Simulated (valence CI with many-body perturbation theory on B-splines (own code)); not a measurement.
Values are calculated unless marked as measured or tabulated.
Energy levels of Fl64+

Method: configuration interaction combined with many-body perturbation theory (CI+MBPT): four valence electrons over a frozen Dirac-Fock core [Kr] 4d10, radial functions for each j: 7 s, 7 p, 7 d, 7 f, 4 g, 2 h, with the one-electron correlation potential Σ1 (screened to all orders), the two-electron term Σ2, the three-electron term Σ3, Breit, model QED; selected single and double excitations, second order for the rest, scaled by the run's own slope (own B-spline code, finite nucleus).

The last digits are not significant, and no measured levels were compared; by estimate large intervals hold to a few tenths of a per cent, small ones and those within an open d or f shell to about a per cent. The list stops below the first excitations out of the core. The start configuration was taken from a lighter ion of the sequence.

Levels 1 to 45 of 107, with energies above the lowest level, (4f5/2^4) J=4. "Leading %" is the weight of the configuration and term that name the level; weights of strongly mixed levels are sums over their largest components and can fall short. In the jj column 3d3/2^4 stands for four electrons in 3d with j = 3/2.

```csv
No.,Configuration,Term,J,E (cm⁻¹),Leading %,Leading jj,Second component
1,4f4,3H,4,0,41,4f5/2^4 (98 %),32 % 4f4 5I
2,4f4,3F,2,60571,40,4f5/2^4 (99 %),16 % 4f4 3D
3,4f4,3P,0,198790,61,4f5/2^4 (99 %),24 % 4f4 5D
4,4f4,5I,5,350110,62,4f5/2^3 4f7/2 (98 %),30 % 4f4 3H
5,4f4,5I,4,383090,38,4f5/2^3 4f7/2 (98 %),20 % 4f4 3F
6,4f4,5F,1,400320,55,4f5/2^3 4f7/2 (99 %),37 % 4f4 3D
7,4f4,3K,6,407020,44,4f5/2^3 4f7/2 (97 %),21 % 4f4 5I
8,4f4,3L,7,412670,39,4f5/2^3 4f7/2 (98 %),32 % 4f4 3K
9,4f4,3G,3,416410,48,4f5/2^3 4f7/2 (99 %),19 % 4f4 3F
10,4f4,3M,8,416480,36,4f5/2^3 4f7/2 (99 %),28 % 4f4 1L
11,4f4,5G,2,421080,37,4f5/2^3 4f7/2 (99 %),18 % 4f4 3D
12,4f4,3F,3,429990,35,4f5/2^3 4f7/2 (100 %),34 % 4f4 5G
13,4f4,3P,2,446810,30,4f5/2^3 4f7/2 (98 %),21 % 4f4 1D
14,4f4,3I,5,468970,25,4f5/2^3 4f7/2 (98 %),24 % 4f4 1H
15,4f4,3F,4,505940,30,4f5/2^3 4f7/2 (98 %),27 % 4f4 1G
16,4f4,5D,1,537190,55,4f5/2^3 4f7/2 (99 %),45 % 4f4 3P
17,4f4,3H,6,567830,28,4f5/2^3 4f7/2 (98 %),25 % 4f4 1I
18,4f4,3G,4,570570,25,4f5/2^3 4f7/2 (95 %),21 % 4f4 3H
19,4f4,3F,3,606480,29,4f5/2^3 4f7/2 (96 %),19 % 4f4 3D
20,4f4,3H,5,607370,28,4f5/2^3 4f7/2 (93 %),24 % 4f4 3G
21,4f4,5D,2,609140,26,4f5/2^3 4f7/2 (94 %),20 % 4f4 3P
22,4f4,5I,6,731340,65,4f5/2^2 4f7/2^2 (98 %),20 % 4f4 3K
23,4f4,5I,7,764770,44,4f5/2^2 4f7/2^2 (97 %),31 % 4f4 3L
24,4f4,3M,8,776760,39,4f5/2^2 4f7/2^2 (98 %),34 % 4f4 3K
25,4f4,3H,4,785630,24,4f5/2^2 4f7/2^2 (98 %),22 % 4f4 5F
26,4f4,5I,5,785910,23,4f5/2^2 4f7/2^2 (97 %),21 % 4f4 3G
27,4f4,5F,2,796070,61,4f5/2^2 4f7/2^2 (99 %),32 % 4f4 1D
28,4f4,3G,3,800730,42,4f5/2^2 4f7/2^2 (99 %),28 % 4f4 5F
29,4f4,3P,1,813180,62,4f5/2^2 4f7/2^2 (99 %),27 % 4f4 5F
30,4f4,3M,9,814140,74,4f5/2^2 4f7/2^2 (100 %),26 % 4f4 3L
31,4f4,5S,2,815620,44,4f5/2^2 4f7/2^2 (98 %),20 % 4f4 1D
32,4f4,3L,8,821840,57,4f5/2^2 4f7/2^2 (99 %),35 % 4f4 1L
33,4f4,3F,4,827490,40,4f5/2^2 4f7/2^2 (98 %),21 % 4f4 5F
34,4f4,3I,6,838010,40,4f5/2^2 4f7/2^2 (99 %),34 % 4f4 3H
35,4f4,3P,0,838220,89,4f5/2^2 4f7/2^2 (99 %),10 % 4f4 5D
36,4f4,3H,5,840210,34,4f5/2^2 4f7/2^2 (98 %),30 % 4f4 3I
37,4f4,5G,4,841200,42,4f5/2^2 4f7/2^2 (96 %),15 % 4f4 1G
38,4f4,3F,2,841680,37,4f5/2^2 4f7/2^2 (99 %),30 % 4f4 5G
39,4f4,3I,7,850510,34,4f5/2^2 4f7/2^2 (98 %),31 % 4f4 1K
40,4f4,3D,3,850640,35,4f5/2^2 4f7/2^2 (98 %),35 % 4f4 3F
41,4f4,1I,6,860040,33,4f5/2^2 4f7/2^2 (97 %),26 % 4f4 3I
42,4f4,1N,10,871910,61,4f5/2^2 4f7/2^2 (99 %),39 % 4f4 3M
43,4f4,3H,4,888170,40,4f5/2^2 4f7/2^2 (99 %),30 % 4f4 3F
44,4f4,3H,5,892230,31,4f5/2^2 4f7/2^2 (96 %),20 % 4f4 3I
45,4f4,3K,6,899380,42,4f5/2^2 4f7/2^2 (98 %),26 % 4f4 3H
```

Where two levels of one J and parity lie close, their mixing, g and order are uncertain.

The ionisation energy to 4f3 4I°_9/2 of the next ion comes out as 4291.6 eV. All 107 levels together are meant to be complete up to 2789700 cm⁻¹.

Time and hardware: the calculation behind this needed 85 s (wall time) on one thread of Intel Xeon at 2.3 GHz. The host was shared, so the time is rough.
